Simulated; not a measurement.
Reactions of CH6N2SeSi (`N=C(N)[Se][SiH3]`).

Gas-phase electronic energies from the program, PBE0-D4/def2-TZVP geometries. CCSD(T)/CBS is the MP2 limit (def2-TZVPP, def2-QZVPP) plus CCSD(T) − MP2 in def2-TZVPP, frozen cores. For Ge, Se outer-core shells are correlated without core-valence functions, which leaves a few kJ/mol of doubt a bond. Scalar relativity is left out up to krypton. One conformer a species, not always the lowest.

Question: Order these by ΔE at CCSD(T)/CBS, lowest first. (An estimate is asked.)
A. `N=C(N)[Se][SiH3]` + `[GeH3][SeH]` → `[SiH3][Se][GeH3]` + `N=C(N)[SeH]`
B. `N=C(N)[Se][SiH3]` + `NC[SiH3]` → `NC[Se][SiH3]` + `N=C(N)[SiH3]`
C. `N=C(N)[Se][SiH3]` + `[AlH2][SiH2][SiH3]` → `[AlH2][SiH]([SiH3])[SiH3]` + `N=C(N)[SeH]`
D. `N=C(N)[Se][SiH3]` + `O[SiH2][SiH3]` → `O[SiH2][Se][SiH3]` + `N=C(N)[SiH3]`

Answer: D (-92.5 kJ/mol), A (-4.7 kJ/mol), B (+12.8 kJ/mol), C (+45.4 kJ/mol).

Largest T1 diagnostic: 0.014, for `[AlH2][SiH]([SiH3])[SiH3]`.

Wall times of runs on species here: PBE0-D4/def2-TZVP vibrational analysis (8 runs), 59 s to 4.4 min each. They ran on 2 to 4 threads of various AMD EPYC, Arm Neoverse and Intel Xeon processors. Shared hosts; development build.
